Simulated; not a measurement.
Reactions of `[OH][SbH][NH][SiH3]`.

Gas-phase electronic energies from the program, PBE0-D4/def2-TZVP geometries. CCSD(T)/CBS adds triple-zeta CCSD(T) − MP2 to the extrapolated MP2 energy (def2 sets, frozen cores). This one scheme is used for every species. DFT in def2-TZVPP. def2 core potentials past Kr. For As, Br, Sb, Sn outer-core shells are correlated without core-valence functions, which leaves a few kJ/mol of doubt a bond. Scalar relativity is left out up to krypton. One conformer a species, not always the lowest.

```
                                                                         reaction  ωB97M-V (kcal/mol)  CCSD/CBS(def2) (kcal/mol)  r2SCAN-D4 (kcal/mol)
                   `[OH][SbH][NH][SiH3]` + `FBBr` → `[OH][SbH][Br]` + `FBN[SiH3]`               -31.1                      -30.7                 -31.7
         `[OH][SbH][NH][SiH3]` + `CC[AsH]C` → `C[CH2][SbH][OH]` + `C[AsH]N[SiH3]`                 6.7                        6.9                   7.1
               `[OH][SbH][NH][SiH3]` + `CNCF` → `CN([SiH3])CF` + `[NH2][SbH][OH]`                 4.9                        5.3                   5.1
       `[OH][SbH][NH][SiH3]` + `C=C=C(N)F` → `C=C=C(F)N[SiH3]` + `[NH2][SbH][OH]`                 2.6                        2.8                   2.7
`[OH][SbH][NH][SiH3]` + `N[SiH2][SnH3]` → `N[SiH2][SbH][OH]` + `[SiH3][NH][SnH3]`                 4.0                        3.2                   4.1
                       `[OH][SbH][NH][SiH3]` + CH₄ → `[CH3][SbH][OH]` + `N[SiH3]`                 9.7                        9.4                  10.1
               `[OH][SbH][NH][SiH3]` + `CC#CS` → `CC#CS[SiH3]` + `[NH2][SbH][OH]`                 0.6                        1.0                  -0.6
           `[OH][SbH][NH][SiH3]` + `NC(N)=O` → `NC(=O)N[SiH3]` + `[NH2][SbH][OH]`                 1.9                        2.0                   1.9
        `[OH][SbH][NH][SiH3]` + `C[SiH2]O` → `C[SiH](O)[SiH3]` + `[NH2][SbH][OH]`                16.7                       16.7                  14.4
```

**Question.** Give the CCSD(T)/CBS values in the same order. (An estimate is asked.)

**Answer.** The calculation gave: -29.8, 7.0, 5.3, 2.8, 3.4, 9.9, 0.6, 2.0, 16.4 kcal/mol.

Largest T1 diagnostic: 0.014, for `[NH2][SbH][OH]`.

Wall-clock times of runs on species here (4 to 13 atoms): PBE0-D4/def2-TZVPP single point (24 runs), 0.25 to 4.9 s each; r2SCAN-D4/def2-TZVPP single point (24 runs), 0.6 to 8 s each; B97M-V/def2-TZVPP single point (17 runs), 1 to 19 s each; PBE0-D4/def2-TZVP relaxation (24 runs), 0.85 s to 1.9 min each; PBE0-D4/def2-TZVP vibrational analysis (17 runs), 1.7 s to 3.5 min each; CCSD(T)/def2-TZVPP single point (24 runs), 0.55 s to 5.9 min each. They ran on 2 to 4 threads of various AMD EPYC, Arm Neoverse and Intel Xeon processors (where recorded). Some hosts were shared, and the program was a development build.
